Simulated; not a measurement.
Results of a calculation; reference values are marked as such.
Po2+, 82 electrons, occupied as [Xe] 4f14 5d9 6s2 6p2 5f1 (not the ground configuration). Code: a radial shooting solver on a logarithmic mesh with Libxc functionals. Model: scalar-relativistic Kohn-Sham, r2SCAN, spin-polarised, spherical densities, finite nucleus; open shells are filled with parallel spins first (spin-orbit coupling, left out, can overturn this in heavy ions); meta-GGA in the generalised Kohn-Sham scheme; Fermi nuclear charge, rms radius 5.5628 fm.

Local quantities along the radius. ELF = 1/(1 + alpha^2) is the electron localisation function; alpha = (tau - tau_W)/tau_unif compares the Pauli kinetic energy density with that of the uniform gas (summed over spins); s = |grad rho|/(2 (3 pi^2)^(1/3) rho^(4/3)) is the reduced gradient; r v_xc is r times the local exchange-correlation potential of spin up (hartree bohr, multiplicative part alone); -r V(r) is the screened charge that the Kohn-Sham potential of spin up presents (atomic units). tau is taken from the large components.

r (bohr)     ELF    alpha       s    r v_xc  -r V(r)
0.0009665  1.000  0.02199  0.9291   -0.1593    83.53
0.001134   0.999  0.02315  0.8596   -0.1736    83.43
0.001331   0.999  0.02462  0.8005   -0.1901    83.32
0.001562   0.999  0.02647  0.7510   -0.2089    83.19
0.001818   0.999  0.02869  0.7121   -0.2291    83.05
0.002134   0.999  0.03167  0.6789   -0.2529    82.87
0.002504   0.999  0.03555  0.6533   -0.2793    82.66
0.002939   0.998  0.04064  0.6347   -0.3085    82.42
0.003449   0.998  0.04748  0.6228   -0.3402    82.14
0.004047   0.997  0.05682  0.6176   -0.3745    81.81
0.004749   0.995  0.06990  0.6189   -0.4110    81.44
0.005573   0.992  0.08870  0.6269   -0.4497    81.00
0.00654    0.987   0.1165  0.6413   -0.4905    80.50
0.007675   0.975   0.1588  0.6620   -0.5335    79.92
0.009007   0.952   0.2250  0.6873   -0.5786    79.27
0.01057    0.902   0.3305  0.7137   -0.6218    78.52
0.0123     0.808   0.4871  0.7326   -0.6442    77.70
0.01444    0.651   0.7324  0.7315   -0.6166    76.66
0.01695    0.476    1.049  0.6884   -0.5680    75.48
0.01989    0.360    1.334  0.5888   -0.5945    74.23
0.02334    0.337    1.404  0.4524   -0.6937    72.88
0.02738    0.406    1.209  0.3353   -0.7182    71.28
0.03214    0.543   0.9179  0.2823   -0.8600    69.60
0.03771    0.673   0.6968  0.2937   -0.9738    67.70
0.04426    0.739   0.5949  0.3461    -1.047    65.56
0.05193    0.724   0.6182  0.4149    -1.087    63.20
0.06095    0.614   0.7923  0.4705    -1.082    60.61
0.07152    0.443    1.121  0.4628    -1.028    57.77
0.08393    0.349    1.367  0.3558   -0.9922    54.73
0.09771    0.406    1.210  0.2363    -1.132    51.81
0.1147     0.574   0.8606  0.2097    -1.371    48.63
0.1346     0.698   0.6575  0.2808    -1.506    45.21
0.1579     0.691   0.6683  0.3950    -1.496    41.58
0.1853     0.518   0.9646  0.4837    -1.356    37.81
0.2175     0.310    1.493  0.4124    -1.247    34.02
0.2552     0.338    1.401  0.2043    -1.318    30.33
0.2995     0.564   0.8795  0.1579    -1.654    26.88
0.3514     0.706   0.6449  0.2567    -1.820    23.42
0.4124     0.696   0.6611  0.3996    -1.760    20.09
0.4839     0.549   0.9057  0.5346    -1.576    17.08
0.5679     0.355    1.349  0.5629    -1.355    14.40
0.6665     0.336    1.404  0.4316    -1.380    12.23
0.7759     0.507   0.9857  0.3597    -1.489    10.46
0.9105     0.647   0.7393  0.4266    -1.512    8.755
1.068      0.626   0.7721  0.5552    -1.458    7.294
1.254      0.504   0.9928  0.6827    -1.313    6.057
1.471      0.388    1.256  0.7583    -1.212    5.130
1.727      0.378    1.283  0.7842    -1.210    4.509
2.026      0.460    1.083  0.8489    -1.198    4.042
2.378      0.505   0.9891   1.026    -1.134    3.660
2.791      0.389    1.252   1.329   -0.9112    3.230
3.275      0.166    2.245   1.710   -0.6745    2.864
3.843      0.048    4.467   2.001   -0.6007    2.711
4.51       0.018    7.372   2.113   -0.5430    2.604
5.25       0.010    9.738   2.323   -0.4940    2.525
6.161      0.006    12.69   3.023   -0.4422    2.456
7.23       0.003    18.61   4.524   -0.3711    2.376
8.484      0.001    32.76   7.500   -0.2789    2.280
9.956      0.000    71.87   13.73   -0.1807    2.181
11.68      0.000    203.0   28.16  -0.09681    2.097

On this mesh the ELF has minima near r = 0.023, 0.084, 0.22, 0.67, 1.7 bohr, which separate the shells, and maxima near 0.044 (0.74), 0.13 (0.70), 0.35 (0.71), 0.91 (0.65), 2.4 (0.51).

Run time: the run behind this needed 0.37 s of wall time on one thread (processor not recorded).
